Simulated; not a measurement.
A nudged elastic band was laid between two geometries of CH5BrGe + H2 (10 atoms, charge 0, multiplicity 1).

Level of theory: RKS BLYP-D4/def2-SVP.

```json
{
  "movable images": "9",
  "climbing image": "yes",
  "spring": "5.0 eV/Å²",
  "optimiser": "quadratic models (default)",
  "start path": "through a guess of the saddle point",
  "force threshold": "0.03 eV/Å",
  "iteration limit": "60",
  "end points": "relaxed"
}
```

First end point:

```xyz
10
Properties=species:S:1:pos:R:3
Ge -0.350 -0.974 -0.655
Br 1.990 -1.335 -0.617
H -0.865 -1.595 -1.983
H -0.934 -1.733 0.568
C -0.662 0.971 -0.562
H 1.635 0.141 2.136
H 1.350 0.510 2.746
H -1.749 1.176 -0.632
H -0.276 1.365 0.397
H -0.141 1.474 -1.398
```

Last end point:

```xyz
10
Properties=species:S:1:pos:R:3
Ge -0.700 -0.827 0.267
Br 3.286 0.132 -0.140
H -0.469 -1.873 -0.859
H -2.030 -1.149 1.006
C -0.691 1.017 -0.453
H 2.205 -0.419 0.651
H 0.465 -0.990 1.300
H -1.469 1.124 -1.234
H -0.896 1.744 0.357
H 0.299 1.241 -0.895
```

Task: Which bonds break or form, and what moves?

Result: Bonds broken: Ge1–Br2, H6–H7. Bonds formed: Ge1–H7, Br2–H6. CH5BrGe + H2 becomes BrH + CH6Ge.

Task: Give the energies along the band, and the barrier.

Result: The run converged. The highest image is number 6 of 0 to 10, 46.9 kcal/mol above the first end and 33.3 kcal/mol above the last; the last end lies 13.6 kcal/mol above the first. A vibrational analysis at the climbing image gives one clearly imaginary mode, 946i cm⁻¹, and a faint second one (27i cm⁻¹) that may be numerical noise or a soft torsion: probably a first-order saddle point. The orbitals stay closed-shell, which can raise the energy where a bond breaks towards radicals; this wasn't checked here.

```tsv
image	path coordinate (Å)	energy (kcal/mol)	Ge1–Br2 (Å)	H6–H7 (Å)	Ge1–H7 (Å)
0	0.00	0.0	2.37	0.77	4.08
1	0.61	0.0	2.37	0.77	3.86
2	1.22	0.4	2.37	0.77	3.59
3	1.83	2.8	2.38	0.77	3.12
4	2.44	11.7	2.42	0.77	2.70
5	3.05	29.9	2.60	0.78	2.30
6	3.66	46.9	2.92	0.92	1.96
7	4.20	29.3	3.16	1.27	1.66
8	4.75	16.3	3.58	1.59	1.57
9	5.29	13.9	3.94	1.86	1.57
10	5.83	13.6	4.12	1.94	1.57
```

Task: What is the geometry of the highest image?

Result: 
```xyz
10
Properties=species:S:1:pos:R:3:forces:R:3
Ge -0.318 -0.750 -0.026 0.00 0.01 0.00
Br 2.554 -0.373 -0.411 0.01 0.01 0.00
H -0.128 -1.816 -1.132 0.01 0.00 0.01
H -1.408 -1.296 0.960 -0.01 0.00 0.00
C -0.652 1.130 -0.484 -0.02 -0.03 -0.02
H 1.426 -0.593 1.119 0.00 0.00 0.00
H 0.689 -0.724 1.657 0.00 -0.01 0.00
H -1.702 1.219 -0.832 0.00 0.01 0.01
H -0.515 1.754 0.418 0.02 0.01 -0.01
H 0.053 1.449 -1.270 0.00 0.01 0.01
```

The run took 12 min on 2 threads of Arm Neoverse V1, with other jobs on the host, peak memory 0.17 GiB.
